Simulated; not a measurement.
Species: the thorium ion Th4+. Configuration: [Rn] (the NIST ground configuration). Method: scalar-relativistic Kohn-Sham, BLYP, spin-polarised, spherical densities, point nucleus; computed with a radial shooting solver on a logarithmic mesh with Libxc functionals.

Unscreened Slater integrals over Kohn-Sham orbitals (cm^-1). They are taken over the spin-up orbitals.

| integral | value |
|---|---|
| F0(6p,6p) | 108840 |
| F2(6p,6p) | 59948 |
| F0(6p,6s) | 117580 |
| G1(6p,6s) | 74452 |
| F0(6p,5d) | 131710 |
| F2(6p,5d) | 45441 |
| G1(6p,5d) | 14069 |
| G3(6p,5d) | 13381 |
| F0(6s,6s) | 130120 |
| F0(6s,5d) | 152450 |
| G2(6s,5d) | 27481 |
| F0(5d,5d) | 212680 |
| F2(5d,5d) | 112900 |
| F4(5d,5d) | 76812 |

Timing: the run behind this took 0.42 s (wall time) on one thread (processor not recorded).
